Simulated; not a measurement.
System: AlNH₅Cl, charge 0, singlet. AlNH5Cl (SMILES N.[AlH2][Cl]).
B3LYP-D3(BJ)/def2-TZVP minimum from the program:
```
N
H 1 1.0165
H 1 1.0168 2 108.22
H 1 1.0168 2 108.22 3 -116.08
Al 1 2.0508 2 113.39 3 121.96
H 5 1.5837 1 101.48 2 62.69
H 5 1.5837 6 121.09 1 111.09
Cl 5 2.1605 6 115.10 7 146.05
```

Atomisation energy term by term, kcal/mol (programs: the program). UHF or UKS for unpaired electrons; spin-orbit terms are left out. Correlated methods leave the cores frozen. Rows without X2C or -DK are non-relativistic. CBS(X,Y): correlation extrapolated as X^-3, Hartree-Fock from the larger set. A bracket is a step between two methods taken in the basis named. '+ core + X2C': CCSD(T) terms for core correlation (cc-pwCVTZ, 1s frozen past Ne) and scalar relativity (cc-pVTZ-DK). Where a partner has so few electrons that a lower coupled-cluster level is exact, that level stands in.

```
term                                       basis  kcal/mol
------------------  ----------------------------  --------
Hartree-Fock                         cc-pV(Q+d)Z    426.33
CCSD correlation    CBS(cc-pV(T+d)Z,cc-pV(Q+d)Z)    146.65
(T)                 CBS(cc-pV(T+d)Z,cc-pV(Q+d)Z)      7.10
CCSDT(Q) - CCSD(T)                   cc-pV(D+d)Z      0.36
core correlation                       cc-pwCVTZ      0.20
scalar relativity                X2C, cc-pVTZ-DK     -1.06
sum: De                                              579.6
```
